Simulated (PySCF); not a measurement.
Ge(H)2(vinyl)(OH) (C₂H₆GeO), SMILES C=[CH][GeH2][OH]. Atoms are numbered in the order given.

```xyz
10

Ge     0.3107    -0.2541    -0.3812
O      1.7269    -0.2037     0.7076
C     -1.1062     0.9205     0.2270
C     -2.2409     0.4467     0.7502
H     -0.1684    -1.7099    -0.3034
H      0.7619     0.1378    -1.8067
H      2.1785     0.6462     0.6941
H     -0.9793     2.0069     0.1360
H     -2.4197    -0.6290     0.8641
H     -3.0470     1.1068     1.0908
```
Charge 0, spin multiplicity 1.

The structure is a stationary point at PBE0-D3(BJ)/def2-SVP. The values are those of a single conformer.

Two levels are set side by side: PBE/pcSseg-1 (PySCF) and HF/pcSseg-1 (PySCF). GIAO shifts against GeH4 (⁷³Ge), H2O (¹⁷O), TMS (¹H), TMS (¹³C) at the same level; non-relativistic, no solvent, atoms listed together averaged. Differences are taken from unrounded values.

```tsv
quantity	HF
δ(⁷³Ge) of Ge1 (ppm)	243.1
δ(¹⁷O) of O2 (ppm)	-10.5
δ(¹³C) of C3 (ppm)	141.9
δ(¹³C) of C4 (ppm)	148.1
δ(¹H) of H7 (ppm)	0.45
δ(¹H) of H8 (ppm)	6.61
```

Problem. What does PBE give, and how far is it from HF? (An estimate is asked for; the answer gives what the named calculation found.)

Solution. 
| quantity | PBE | PBE minus HF |
|---|---|---|
| δ(⁷³Ge) of Ge1 (ppm) | 334.5 | 91.4 |
| δ(¹⁷O) of O2 (ppm) | 24.4 | 34.9 |
| δ(¹³C) of C3 (ppm) | 147.0 | 5.2 |
| δ(¹³C) of C4 (ppm) | 143.3 | -4.9 |
| δ(¹H) of H7 (ppm) | 0.07 | -0.38 |
| δ(¹H) of H8 (ppm) | 6.88 | 0.27 |

Rough cost on one machine, each run with all the roots and properties that it gave: HF against PBE within a factor of 2.
